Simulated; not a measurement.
Al(NCMe)H3 (C2H6AlN). Total charge 0; singlet. Geometry r2SCAN-D4/def2-SVP; atoms count from 1.

```xyz
10

Al    1.141   -1.931   -0.860
N     0.187   -0.306   -0.130
C    -0.365    0.624    0.282
C    -1.055    1.784    0.795
H    -0.450    2.263    1.579
H    -2.024    1.484    1.221
H    -1.227    2.506   -0.018
H     0.081   -2.371   -1.980
H     1.215   -2.816    0.475
H     2.497   -1.237   -1.362
```

Question: Estimate the Mulliken populations from the PBE0/def2-TZVP orbitals of the program.

Answer: 
```
atom  charge (e)
 Al1        0.14
  N2        0.04
  C3       -0.04
  C4       -0.25
  H5        0.19
  H6        0.19
  H7        0.19
  H8       -0.15
  H9       -0.15
 H10       -0.15
```
Mulliken values and Mayer orders depend strongly on the basis.

Question: And the Mayer bond orders between bonded heavy atoms (over 0.3)?

Answer: Al1–N2 0.55 (2.02 Å); N2–C3 2.62 (1.16 Å); C3–C4 0.97 (1.44 Å).
